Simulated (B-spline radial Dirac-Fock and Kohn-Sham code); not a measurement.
**Auger decay of the 4p3/2 hole in Cm⁺**

System: curium as Cm⁺, configuration [Rn] 5f7 7s1 7p1 (an excited configuration).

Input file task.json (cfg lists n, l and occupation; rrms is the nuclear radius in fm):

```json
{"items": [{
  "Z": 96,
  "q": 1,
  "cfg": [[1, 0, 2], [2, 0, 2], [2, 1, 6], [3, 0, 2], [3, 1, 6], [3, 2, 10], [4, 0, 2], [4, 1, 6], [4, 2, 10], [4, 3, 14], [5, 0, 2], [5, 1, 6], [5, 2, 10], [5, 3, 7], [6, 0, 2], [6, 1, 6], [7, 0, 1], [7, 1, 1]],
  "A": 247,
  "rrms": 5.8153,
  "do": ["binding", "quiet", "decay"],
  "holes": ["K", "L1", "L2", "L3", "M1", "M2", "M3", "M4", "M5", "N1", "N2", "N3", "N4", "N5", "N6", "N7"]
}]}
```

Run with: `python xray_run.py task.json out`

The computed values come from an atomic code on a B-spline grid: independent-particle radiative and Coulomb Auger rates from relativistic LDA hole-state orbitals, with Dirac-Fock energies. Kinetic energies are configuration averages from the vacuum level; the two-hole energies are estimated from single-hole states.

```csv
transition,kinetic energy (eV),width (meV),share (%)
N3-N4O3,6.32,503,5.5
N3-N5O3,60.08,1410,15.3
N3-N4O4,121.1,195,2.1
N3-N4O5,131.9,292,3.2
N3-N5O4,174.0,1270,13.7
N3-N5O5,185.8,1520,16.4
N3-N4P3,240.3,66.9,0.7
N3-N5P1,–,238,2.6
N3-N5P2,280.1,217,2.4
N3-N6O1,292.2,98.8,1.1
N3-N5P3,293.8,200,2.2
N3-N5O6,306.0,86.2,0.9
N3-N7O1,306.2,232,2.5
N3-N5O7,307.5,111,1.2
N3-N7O2,381.8,179,1.9
N3-N6O3,442.3,535,5.8
N3-N7O3,456.4,650,7.0
N3-N6O5,567.9,80.7,0.9
N3-N7O5,582.1,110,1.2
N3-O2O3,619.2,58.2,0.6
N3-N7P3,690.3,68.1,0.7
N3-O3O3,691.8,73.5,0.8
N3-O3O4,805.2,90.0,1.0
N3-O3O5,817.7,120,1.3
```

A dash stands for an energy that rests on an unreliable hole state.

Coster-Kronig rates are the weakest part of this model and often come out 1.5 to 2.5 times too large. Channels within a few eV of threshold rest on estimated energies and may be closed in reality. The listed channels hold 91 % of the non-radiative rate. Summed by principal shells, of 9.23 eV in all: NNO 81.2 %, NNP 10.8 %, NOO 5.8 %, NOP 1.0 %, NNN 0.7 %, NNQ 0.5 %.
